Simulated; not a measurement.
The same ligand exchange along the group O, S, Se, Te.

Computed with an electronic-structure code on PBE0-D4/def2-TZVP structures; ΔE is electronic, products minus reactants. CCSD(T)/CBS adds triple-zeta CCSD(T) − MP2 to the extrapolated MP2 energy (def2 sets, frozen cores). DFT in def2-TZVPP. def2 core potentials past Kr. For Se, Te outer-core shells are correlated without core-valence functions, which leaves a few kJ/mol of doubt a bond. Scalar relativity is left out up to krypton. Each species was taken in one conformer, which may not be the lowest.

```
                                                     reaction  CCSD(T)/def2-SVP (kcal/mol)  HF/CBS(def2) (kcal/mol)  B2PLYP (kcal/mol)  RPA@PBE/def2-TZVPP (kcal/mol)  CCSD(T)/CBS(def2) (kcal/mol)
        `O[SiH2][SiH3]` + `C=CCN` → `C=CCN[SiH3]` + `O[SiH3]`                        -14.0                    -17.2              -14.4                          -13.9                         -13.8
        `[SiH3][SiH2]S` + `C=CCN` → `C=CCN[SiH3]` + `[SiH3]S`                        -11.8                    -15.5              -12.7                          -12.0                         -11.7
`[SiH3][SiH2][SeH]` + `C=CCN` → `C=CCN[SiH3]` + `[SiH3][SeH]`                        -11.1                    -15.0              -12.0                          -11.3                         -11.0
`[SiH3][SiH2][TeH]` + `C=CCN` → `C=CCN[SiH3]` + `[SiH3][TeH]`                        -10.8                    -14.8              -11.8                          -10.9                         -10.4
```

Largest T1 diagnostic: 0.012, for `O[SiH2][SiH3]`.

Wall times of runs on species here (6 to 14 atoms): CCSD(T)/def2-SVP single point (10 runs), 0.4 to 9.5 s each; PBE0-D4/def2-TZVP vibrational analysis (10 runs), 22 s to 4.2 min each. They ran on 2 to 4 threads of AMD EPYC 7R13 or Arm Neoverse V1 (where recorded). Some hosts were shared, and the program was a development build.
